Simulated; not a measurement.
Species: Ac2+. Configuration: [Rn] 7s1. Calculated with a radial shooting solver on a logarithmic mesh with Libxc functionals: scalar-relativistic Kohn-Sham, BLYP, spin-polarised, spherical densities, finite nucleus; open shells are filled with parallel spins first (spin-orbit coupling, left out, can overturn this in heavy ions); Fermi nuclear charge, rms radius 5.6697 fm.

Unscreened Slater integrals over Kohn-Sham orbitals (cm^-1). They are taken over the spin-up orbitals.

F0(7s,7s): 53510
F0(7s,6p): 64205
G1(7s,6p): 7259.1
F0(7s,6s): 65996
G0(7s,6s): 3244.5
F0(7s,5d): 69149
G2(7s,5d): 2983.3
F0(6p,6p): 101350
F2(6p,6p): 55479
F0(6p,6s): 110440
G1(6p,6s): 69246
F0(6p,5d): 123550
F2(6p,5d): 41403
G1(6p,5d): 12964
G3(6p,5d): 12158
F0(6s,6s): 123840
F0(6s,5d): 145650
G2(6s,5d): 26369
F0(5d,5d): 205460
F2(5d,5d): 108950
F4(5d,5d): 73982

The run behind this needed 0.43 s (wall time) on one thread (processor not recorded).
